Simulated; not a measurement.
Trial structure: H9Si5 (intended: SMILES [SiH]1[SiH2][SiH2][SiH2][SiH2]1), every atom displaced at random, sigma 0.10 A.

```xyz
14

Si     0.3506     2.2065     0.1324
Si     1.8258     0.6737     0.5322
Si     0.9479    -1.4442     0.3803
Si    -1.2536    -1.0730    -0.5457
Si    -1.6415     0.9244    -0.5975
H     -0.1219     2.9938     1.4466
H      2.8118     0.9832     1.3722
H      2.8877     0.7949    -1.0023
H      1.6648    -2.4268    -0.4061
H      1.0599    -2.2617     1.8179
H     -1.5302    -2.1141    -1.6945
H     -2.1782    -1.9150     0.5565
H     -1.9056     1.3936    -2.0752
H     -2.9175     1.2650     0.0832
```
Charge 0, spin multiplicity 2.

What does the optimisation end at, by B3LYP (VWN5)/def2-TZVP, unrestricted?

After 50 energy evaluations the energy has fallen by 72.9 kcal/mol and the intended bonds are there. Against the start: Newly counted as bonds: Si2–H8 (1.87 → 1.49 Å). The end point (C1): minimum.

Final geometry:
Bonds (Å): Si1–Si2 2.348, Si1–Si5 2.347, Si1–H6 1.489, Si2–Si3 2.364, Si2–H7 1.486, Si2–H8 1.487, Si3–Si4 2.359, Si3–H9 1.486, Si3–H10 1.487, Si4–Si5 2.361, Si4–H11 1.487, Si4–H12 1.485, Si5–H13 1.485, Si5–H14 1.489; angles (°): Si2–Si1–Si5 110.3, Si2–Si1–H6 116.1, Si5–Si1–H6 116.3, Si1–Si2–Si3 103.5, Si1–Si2–H7 112.3, Si1–Si2–H8 110.5, Si3–Si2–H7 112.6, Si3–Si2–H8 110.1, H7–Si2–H8 107.7, Si2–Si3–Si4 104.9, Si2–Si3–H9 113.4, Si2–Si3–H10 108.2, Si4–Si3–H9 113.3, Si4–Si3–H10 108.5, H9–Si3–H10 108.3, Si3–Si4–Si5 104.1, Si3–Si4–H11 109.4, Si3–Si4–H12 113.0, Si5–Si4–H11 109.1, Si5–Si4–H12 112.9, H11–Si4–H12 108.3, Si1–Si5–Si4 102.6, Si1–Si5–H13 112.1, Si1–Si5–H14 111.6, Si4–Si5–H13 112.5, Si4–Si5–H14 110.4, H13–Si5–H14 107.6.

At the end point <S²> = 0.75. Bonds are judged by distance (1.2 times the sum of covalent radii, 1.32 for bridging hydrogen, 1.5 where pieces are held stiffly; atoms across a flat four-ring of two O, N, S or halogen bridges, and doubly bridged s-block atoms, are not joined).
